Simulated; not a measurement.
Computed with an electronic-structure code on PBE0-D4/def2-TZVP structures; ΔE is electronic, products minus reactants. CCSD(T)/CBS adds triple-zeta CCSD(T) − MP2 to the extrapolated MP2 energy (def2 sets, frozen cores). This one scheme is used for every species. DFT in def2-TZVPP. def2 core potentials past Kr. For In outer-core shells are correlated without core-valence functions, which leaves a few kJ/mol of doubt a bond. One conformer a species, not always the lowest.

Reaction (formal exchange of groups at the In–N bond): `[NH2][InH][NH2]` + `CC` → `C[CH2][InH][NH2]` + NH₃

`[NH2][InH][NH2]`:

Cartesian coordinates in Å:
```
N -1.383 -0.816 0.606
In -0.281 0.339 -0.628
N 1.640 0.505 -0.031
H -1.051 -0.996 1.541
H -2.386 -0.719 0.617
H -0.904 1.093 -2.022
H 2.349 0.764 -0.699
H 2.016 -0.170 0.616
```

`CC`:

Cartesian coordinates in Å:
```
C -0.201 -0.598 -0.423
C 0.201 0.598 0.423
H 0.576 -0.852 -1.148
H -0.375 -1.482 0.194
H -1.119 -0.401 -0.981
H -0.576 0.852 1.148
H 0.375 1.482 -0.195
H 1.119 0.401 0.981
```

`C[CH2][InH][NH2]`:

Z-matrix (Å, degrees):
```
C
C 1 1.523
H 1 1.093 2 111.8
H 1 1.093 2 111.8 3 -119.9
H 1 1.095 2 111.7 3 120.0
In 2 2.157 1 113.4 3 60.0
H 2 1.094 1 111.0 3 -178.7
H 2 1.094 1 111.0 3 -61.3
N 6 2.017 2 112.8 1 -0.6
H 6 1.717 2 133.0 1 179.4
H 9 1.006 6 124.3 2 -0.1
H 9 1.006 6 124.7 2 179.9
```

NH₃:

Z-matrix (Å, degrees):
```
N
H 1 1.013
H 1 1.013 2 107.1
H 1 1.013 2 107.1 3 -114.5
```

```json
{"level": "PBE0-D4", "ΔE (kJ/mol)": "34.4"}
{"level": "HF/def2-SVP", "ΔE (kJ/mol)": "48.1"}
```

(1) What does CCSD(T)/CBS give? (Best estimate.)

Largest T1 diagnostic among the species: 0.015.

## Answers

(1) The program gave: +36.6 kJ/mol. The listed levels differ from it by -2.2, 11.5 kJ/mol.

In def2-TZVPP, CCSD(T) changes the Hartree–Fock value by −16.3 kJ/mol (the triples alone add −1.7 kJ/mol) and MP2 changes it by −17.1 kJ/mol. At CCSD(T), def2-SVP lies +3.2 kJ/mol from the extrapolated value and def2-TZVPP −1.0 kJ/mol. The D4 term adds −5.3 kJ/mol with B3LYP and −3.1 kJ/mol with PBE0; it sums over pairs of atoms, weighted by their polarisabilities, and B3LYP, whose exchange is more repulsive, gets the larger term.

B3LYP here is the variant with VWN-RPA as its local correlation; programs differ in this.

CCSD(T)/CBS has its own doubt, a few kJ/mol and more with outer-core shells, so smaller differences from it don't rank the levels.

Wall times of runs on species here (4 to 12 atoms): PBE0-D4/def2-TZVPP single point (4 runs), 0.46 to 1.6 s each; CCSD(T)/def2-SVP single point (4 runs), 0.5 to 3.2 s each; PBE0-D4/def2-TZVP relaxation (4 runs), 2.4 to 13 s each; CCSD(T)/def2-TZVPP single point (4 runs), 1.6 to 81 s each; PBE0-D4/def2-TZVP vibrational analysis (4 runs), 7.5 to 89 s each. They ran on 2 to 4 threads of AMD EPYC 7R13 or Intel Xeon Platinum 8581C (where recorded). Some hosts were shared, so the times are rough. The program was a development build.
